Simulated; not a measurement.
Results of a calculation; reference values are marked as such.
Dispersion coefficients C6 (hartree bohr^6) between ground-configuration atoms and ions, from the Casimir-Polder integral (3/pi) of alpha_A(iw) alpha_B(iw). Code: a radial shooting solver on a logarithmic mesh with Libxc functionals. Model: scalar-relativistic Kohn-Sham, exchange-only LDA, spin-polarised, spherical densities, finite nucleus; open shells are filled with parallel spins first (spin-orbit coupling, left out, can overturn this in heavy ions); Fermi nuclear charge, rms radius of each element as measured or else 0.836 A^(1/3) + 0.57 fm. Response by self-consistent Sternheimer equations with the Hartree and adiabatic exchange-only LDA kernel, the relativistic mass of each level held fixed and spin-orbit coupling left out. For heavy and open-shell atoms this level of theory can miss by tens of per cent.

C6,Re,Kr2+,Ho3+,Ba+,No+,Ca+
Re,816.4,,,,,
Kr2+,153.5,37.91,,,,
Ho3+,118.5,31.71,28.03,,,
Ba+,989.9,165.9,125.8,1289,,
No+,552.8,108.3,86.11,664.4,378.2,
Ca+,620.8,102.0,76.66,806.8,415.6,506.5

Static polarisabilities (bohr^3): Re ([Xe] 4f14 5d5 6s2) 70.36, Kr2+ ([Ar] 3d10 4s2 4p4) 7.601, Ho3+ ([Xe] 4f10) 5.325, Ba+ ([Xe] 6s1) 120.8, No+ ([Rn] 5f14 7s1) 45.50, Ca+ ([Ar] 4s1) 72.10. The combination rule 2 Ca Cb / ((alpha_b/alpha_a) Ca + (alpha_a/alpha_b) Cb) gives 621.4 for Ca+-Re, against 620.8 from the integral.

Timing: 6 timed runs behind this took 0.63 to 5.4 s of wall time each (median 1.6 s), on one thread (processor not recorded).
